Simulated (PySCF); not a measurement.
C₂H₆BFO₂, SMILES COB(O)CF. Heavy atoms are numbered as in [CH3:1][O:2][B:3]([OH:4])[CH2:5][F:6]. Hydrogens are named by the atom that carries them.

The structure is a stationary point at r2SCAN-D4/def2-SVP. This is a generated structure with no PubChem entry under its InChIKey; it may be hypothetical. One conformer was computed; it need not be the lowest.

All values below come from PySCF with PBE/def2-TZVP.

ESP charges are fitted to the potential on shells at 1.4 to 2.0 van der Waals radii. Atomic charges (e), one atom of each kind:

```
atom        IAO  Mulliken  ESP fit  meta-Löwdin  Löwdin
--------  -----  --------  -------  -----------  ------
C1 (CH3)  -0.22       [?]    -0.17        -0.14   -0.31
O2        -0.38     -0.25    -0.39        -0.35    0.36
B3         0.46      0.13     0.65         0.39   -0.94
O4 (OH)   -0.53       [?]    -0.62        -0.50    0.22
C5 (CH2)  -0.15     -0.02    -0.23        -0.06   -0.26
F6        -0.32     -0.24    -0.20        -0.32    0.08
H on C1    0.16       [?]     0.12         0.13    0.11
H on O4    0.38      0.32     0.39         0.36    0.22
H on C5    0.16       [?]     0.12         0.13    0.14
```

**Question.** Some entries are withheld; supply them. (Estimate from the structure and the level; the computed values follow.)

**Answer.** 
- C1 (CH3), Mulliken: -0.20
- O4 (OH), Mulliken: -0.36
- H on C1, Mulliken: 0.13
- H on C5, Mulliken: 0.12

**Question.** Give the Mayer and Wiberg (Löwdin basis) orders of the bonds. (Estimate from the structure and the level; the computed values follow.)

**Answer.** 
```
bond   Mayer  Wiberg
-----  -----  ------
C1–O2   0.94    1.40
O2–B3   1.34    1.86
B3–O4   1.39    2.00
B3–C5   1.04    1.19
C5–F6   0.94    1.58
```
